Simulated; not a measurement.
Program: an electronic-structure code. Geometries: PBE0-D4/def2-TZVP. ΔE: electronic, gas phase. CCSD(T)/CBS is the MP2 limit (def2-TZVPP, def2-QZVPP) plus CCSD(T) − MP2 in def2-TZVPP, frozen cores. This one scheme is used for every species. DFT in def2-TZVPP. B3LYP here is the variant with VWN-RPA as its local correlation; programs differ in this. Each species was taken in one conformer, which may not be the lowest.

Reaction (formal exchange of groups at a C–C bond): `COC(=O)C(=O)OC` + BH₃ → `BC(=O)OC` + `COC=O`

```tsv
level	ΔE (kJ/mol)	difference from CCSD(T)/CBS
PBE-D4	-53.5	-9.1
PBE0-D4	-45.6	-1.2
B3LYP	-51.7	-7.3
HF/def2-SVP	-35.8	8.6
MP2/def2-SVP	-28.3	16.1
CCSD/def2-SVP	-33.2	11.2
MP2/def2-TZVPP	-38.1	6.3
CCSD/def2-TZVPP	-40.9	3.5
SCS-MP2/def2-QZVPP	-39.6	4.8
CCSD/CBS(def2)	-44.8	-0.4
CCSD(T)/CBS	-44.4	0
```

Largest T1 diagnostic among the species: 0.018.

From PBE to PBE0 (25 % exact exchange), in def2-TZVPP and without D4, ΔE moves by +8.2 kJ/mol. Leaving LDA and LC-ωPBE aside and taking each functional with its dispersion term where it has one, the values, not all of them listed here, spread over 13.6 kJ/mol, from PBE-D4 to ωB97X-V. LDA lies +5.0 kJ/mol from PBE without D4. The D4 term adds +4.9 kJ/mol with B3LYP and +3.0 kJ/mol with PBE0; it sums over pairs of atoms, weighted by their polarisabilities, and B3LYP, whose exchange is more repulsive, gets the larger term.

CCSD(T)/CBS has its own doubt, a few kJ/mol and more with outer-core shells, so smaller differences from it don't rank the levels.

Wall-clock times of runs on species here (4 to 14 atoms): PBE-D4/def2-TZVPP single point (4 runs), 0.65 to 2.9 s each on 2 threads, plus one NVIDIA H100 GPU for one of the runs; PBE0-D4/def2-TZVP vibrational analysis (4 runs), 3.5 s to 2.3 min each on 2 threads, plus one NVIDIA H100 GPU for one of the runs. They ran on AMD EPYC 7R13 or Intel Xeon Platinum 8488C (where recorded). Some hosts and some GPUs were shared, so the times are rough. The program was a development build.
